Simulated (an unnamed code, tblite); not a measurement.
Cost and result up the ladder for InCl2(vinyl) (C₂H₃Cl₂In) (8 atoms). Total charge 0; singlet. Geometry: r2SCAN-D4/def2-SVP.

Cartesian coordinates in Å:
```
In -1.392 -0.264 0.400
Cl -3.592 0.533 0.548
Cl -1.128 -2.452 1.229
C 0.328 0.724 -0.364
C 1.506 0.086 -0.353
H 0.240 1.743 -0.760
H 1.621 -0.932 0.038
H 2.417 0.563 -0.739
```

The unnamed code on 2 threads of AMD EPYC 7R13 on a shared host; xTB runs through tblite on one thread. Times are rough, summed over both states, and most runs start from the orbitals of an earlier one. PBE0-D4/def2-TZVP serves as the yardstick here, not as an exact answer. The other state is a triplet.

In the def2 sets In takes a core potential; there is no spin–orbit coupling. The xTB rows come from tblite.

xTB has no spin-polarisation term.

```json
{"level": "PBE-D4/def2-TZVP", "functions": "204", "vertical triplet (eV)": "4.14", "difference from PBE0-D4/def2-TZVP (eV)": "0.13"}
{"level": "GFN1-xTB", "functions": "41", "vertical triplet (eV)": "4.73", "difference from PBE0-D4/def2-TZVP (eV)": "0.72"}
{"level": "r2SCAN-D4/def2-TZVP", "functions": "204", "vertical triplet (eV)": "3.87", "difference from PBE0-D4/def2-TZVP (eV)": "-0.14"}
{"level": "GFN2-xTB", "functions": "38", "vertical triplet (eV)": "3.52", "difference from PBE0-D4/def2-TZVP (eV)": "-0.49"}
{"level": "PBE0-D4/def2-TZVP (with forces)", "functions": "204", "vertical triplet (eV)": "4.01", "difference from PBE0-D4/def2-TZVP (eV)": "0.00"}
```

Estimate how long each takes.

PBE-D4/def2-TZVP 7.8 s; r2SCAN-D4/def2-TZVP 15 s; PBE0-D4/def2-TZVP (with forces) 16 s. On shared hardware such times vary by a factor of up to 3.

Wall times with 8 atoms in the input: PBE-D4/def2-TZVP single point in the unnamed code (2 runs), 2.3 to 5.5 s each on 2 threads; r2SCAN-D4/def2-TZVP single point in the unnamed code (2 runs), 4.8 to 11 s each on 2 threads; PBE0-D4/def2-TZVP single point in the unnamed code (2 runs), 6 to 9.5 s each on 2 threads. They ran on AMD EPYC 7R13. Each time covers all that its run computed. The machines were shared with other jobs. The unnamed code was a development build.
